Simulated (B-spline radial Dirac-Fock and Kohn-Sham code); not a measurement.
Kohn-Sham estimates against Dirac-Fock for the levels of Bk

System: the free berkelium atom in the configuration [Rn] 5f8 7s2 7p1 (not the ground configuration).

The density-functional columns are spherical, spin-unpolarised Dirac-Kohn-Sham results without Breit or QED terms: −ε is minus the orbital energy of the initial state and ΔSCF the difference of two total energies. The reference in the last column comes from ΔSCF Dirac-Fock with Breit, self-energy and vacuum polarisation, finite nucleus, configuration average. All numbers are from a B-spline atomic structure program, in eV; a selection of levels is shown. The Kohn-Sham columns are given as differences from the reference. For the 1s level of heavy atoms much of the gap between ΔSCF and the reference is the Breit and QED part, -888.2 eV here; for other levels the error of the functional can be larger.

```
level  LDA −ε − DF  LDA ΔSCF − DF  Dirac-Fock
    K        +49.5         +890.2    131561.9
   L1       -183.7          -22.1     25279.3
   L2        -99.7         +114.9     24383.3
   L3       -154.5           +5.1     19447.3
   M1       -120.8          -73.4      6567.1
   M2        -93.5          -41.4      6160.7
   M3        -96.7          -53.5      4998.2
   M4        -71.2          -18.2      4368.3
   M5        -74.8          -24.7      4142.6
   N1        -72.0          -52.0      1768.2
   N2        -60.4          -40.2      1581.4
   N3        -58.8          -41.1      1267.6
   N4        -43.4          -25.3       972.6
   N5        -43.1          -25.7       916.0
   N6        -21.4           -2.9       525.7
   N7        -21.8           -3.6       510.9
   O1        -27.4          -17.9       418.1
   O2        -21.4          -12.1       340.8
   O3        -22.9          -14.4       263.2
   O4        -12.1           -4.2       147.5
   O5        -12.2           -4.5       135.8
 O6,7         -3.4           +2.7       13.54
   P1         -8.6           -2.9       69.06
   P2         -4.5           +0.8       43.66
   P3         -4.0           +0.8       30.32
   Q1         -1.2           +1.6        7.28
 Q2,3         -1.6           +0.4        3.68
```

Values without a named source are computed, but for edge energies of neutral atoms, which are taken from tables.
